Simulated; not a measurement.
Compare A (`CC(N)[SiH2]N`) with its isomer B (`CN[SiH2]NC`).

Isolated molecules relaxed with PBE0-D4/def2-TZVP; ΔE leaves out vibrations. CCSD(T)/CBS adds triple-zeta CCSD(T) − MP2 to the extrapolated MP2 energy (def2 sets, frozen cores). DFT in def2-TZVPP. B3LYP here is the variant with VWN-RPA as its local correlation; programs differ in this. Each species was taken in one conformer, which may not be the lowest.

Problem. Which isomer does CCSD(T)/CBS put lower? Give the gap. (An estimate is asked.)

Solution. Computed: B, by 26.4 kJ/mol.

Problem. Give E(B) − E(A) in kJ/mol with PBE-D4, ωB97M-V, r2SCAN-D4, B3LYP, CCSD(T)/def2-TZVPP, HF/def2-TZVPP, CCSD/def2-TZVPP. (An estimate is asked.)

Solution. The calculation gave: PBE-D4 -24.8, ωB97M-V -27.1, r2SCAN-D4 -28.1, B3LYP -37.2, CCSD(T)/def2-TZVPP -27.5, HF/def2-TZVPP -46.2, CCSD/def2-TZVPP -29.9. None reverses the order clearly.

Largest T1 diagnostic: 0.010.

The D4 term adds +3.0 kJ/mol with B3LYP and +1.5 kJ/mol with PBE0; it sums over pairs of atoms, weighted by their polarisabilities, and B3LYP, whose exchange is more repulsive, gets the larger term. In def2-TZVPP, CCSD(T) changes the Hartree–Fock value by +18.8 kJ/mol (the triples alone add +2.5 kJ/mol) and MP2 changes it by +19.9 kJ/mol.

Wall-clock times of runs on species here (15 atoms): PBE-D4/def2-TZVPP single point (2 runs), 2.8 to 3.6 s each; r2SCAN-D4/def2-TZVPP single point (2 runs), 5.5 to 7 s each; wB97M-V/def2-TZVPP single point (2 runs), 13 to 16 s each; CCSD(T)/def2-TZVPP single point (2 runs), 12 to 19 min each. They ran on 4 threads of Arm Neoverse V1 or Arm Neoverse V2. The hosts were shared, and the program was a development build.
